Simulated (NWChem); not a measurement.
C2H10Ga2O2; SMILES of its parts C[O][GaH2].C[O][GaH2]

```xyz
16

Ga     0.0000    -1.5089    -0.0440
Ga     0.0000     1.5089    -0.0440
O      1.2323     0.0000     0.0092
C      2.6286     0.0000     0.1428
H      2.9649    -0.8890     0.7024
H      3.1285     0.0000    -0.8418
H      2.9649     0.8890     0.7024
H      0.0000    -2.2588     1.3370
H      0.0000    -2.1718    -1.4674
O     -1.2323     0.0000     0.0092
C     -2.6286     0.0000     0.1428
H     -2.9649     0.8890     0.7024
H     -3.1285     0.0000    -0.8418
H     -2.9649    -0.8890     0.7024
H      0.0000     2.2588     1.3370
H      0.0000     2.1718    -1.4674
```
Atoms are numbered in this order, from 1.

Program: NWChem. Pople sets run with spherical d functions. Coordinates come from a PBE0/def2-SVP optimisation. No frequency run checked for a minimum. Level SCAN/6-31G*: energy and gradient on several grids; changes count from the extra-fine grid, which is no exact limit either.

```csv
grid,size of the energy change (μHa),largest change of a gradient component (μHa/bohr)
xcoarse,30000,7000
coarse,20000,3000
medium,8000,1000
fine,200,400
xfine,< 10,< 30
```
